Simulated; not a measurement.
Reactions of C2H8SeSi (`C[SiH2][Se]C`).

Calculated with an electronic-structure code (gas phase, PBE0-D4/def2-TZVP geometries, no zero-point term in ΔE). CCSD(T)/CBS adds triple-zeta CCSD(T) − MP2 to the extrapolated MP2 energy (def2 sets, frozen cores). This one scheme is used for every species. DFT in def2-TZVPP. Triplets are unrestricted, without spin–orbit coupling. For Se outer-core shells are correlated without core-valence functions, which leaves a few kJ/mol of doubt a bond. Scalar relativity is left out up to krypton. Each species was taken in one conformer, which may not be the lowest.

| reaction | CCSD(T)/CBS(def2) (kJ/mol) |
| --- | --- |
| `C[SiH2][Se]C` + `C[SeH]` → `C[SiH2][Se][Se]C` + CH₄ | -78 |
| `C[SiH2][Se]C` → `C[Se][SiH3]` + `[CH2]` (triplet) | 482 |
| `C[SiH2][Se]C` + PH₃ → `C[Se]P` + `C[SiH3]` | ? |
| `C[SiH2][Se]C` + `[SiH3]S` → `C[SiH2]S[SiH3]` + `C[SeH]` | -3 |
| `C[SiH2][Se]C` + `C[SiH](Cl)[Al]([F])[Cl]` → `C[Se][Al]([F])[Cl]` + `C[SiH2][SiH](C)Cl` | -47 |
| `C[SiH2][Se]C` + H₂ → `C[Se][SiH3]` + CH₄ | ? |
| `C[SiH2][Se]C` → `C[SeH]` + `C[SiH]` | 301 |
| `C[SiH2][Se]C` + `[AlH2][SH]` → `C[S][AlH2]` + `C[Se][SiH3]` | 66 |
| `C[SiH2][Se]C` + `C=C[SiH](F)[SiH2]F` → `C=C[Se][SiH2]C` + `C[SiH](F)[SiH2]F` | -9 |
| `C[SiH2][Se]C` + `C=O` → `C[SiH2][Se]C=O` + CH₄ | ? |

Task: Fill in the missing values. (Estimate.)

Result: Computed: `C[SiH2][Se]C` + PH₃ → `C[Se]P` + `C[SiH3]`: +44.8 kJ/mol; `C[SiH2][Se]C` + H₂ → `C[Se][SiH3]` + CH₄: -21.6 kJ/mol; `C[SiH2][Se]C` + `C=O` → `C[SiH2][Se]C=O` + CH₄: -54.3 kJ/mol.

Largest T1 diagnostic: 0.015, for `C=O`.

Wall-clock times of runs on species here (2 to 14 atoms): PBE0-D4/def2-TZVPP single point (23 runs), 0.05 to 7 s each on 2 to 4 threads, plus one NVIDIA H100 GPU for 4 of the runs; PBE0-D4/def2-TZVP vibrational analysis (19 runs), 0.15 s to 4 min each on 2 to 4 threads, plus one NVIDIA H100 GPU for one of the runs. They ran on various AMD EPYC and Arm Neoverse processors (where recorded). Some hosts and some GPUs were shared with other jobs. The program was a development build.
